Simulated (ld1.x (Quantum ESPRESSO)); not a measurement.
Building the RRKJ potential for francium (Fr) (PBEsol, scalar-relativistic).

Fr (Z = 87), norm-conserving RRKJ (Kleinman–Bylander form), made with ld1.x (Quantum ESPRESSO) 7.5 (PBEsol, scalar-relativistic). Core [Xe] 4f14 5d10, reference 6s2 6p6 7s1 7p0. Waves: 6s (bound): rc 2.75 bohr; 6p (bound): rc 3.80 bohr; 6d channel at 0.2 Ry: rc 3.05 bohr. Local part: the d channel. Core correction: none. rho0 = 0.01.

Occupied shells without a wave of their own: 7s. They enter only through the test configuration that unscreens the potential.

Poles of the logarithmic derivatives, all-electron (AE) and pseudo (PS). s: poles at -2.1, 1.1 (AE) and -2.1, 0.9, 3.3 (PS) Ry. p: poles at -0.8, 2.0 (AE) and -0.8, 1.9 (PS) Ry. d: poles at 0.6, 3.7 (AE) and 0.6, 3.5 (PS) Ry. Test radius 4.12 bohr.

* Cutoffs needed: 15 Ry and 18 Ry (the cutoffs (Ry, on a coarse ladder) from which the occupation-weighted sum of valence levels, in a spherical-Bessel basis at the reference potential, stays within 10 and 1 mRy of its value at 400 Ry)
* Ghost test: no extra level below or beside the all-electron valence levels (s, p, d, f tested) (spherical-Bessel basis up to 400 Ry, 20 bohr box)
* Largest excitation error: -186 meV (all-electron minus pseudo) for 6s2 6p6 7s0 7p0, out of 5 test configurations

Timing: the calculation behind this took 7.2 s of wall time on one thread (processor not recorded).
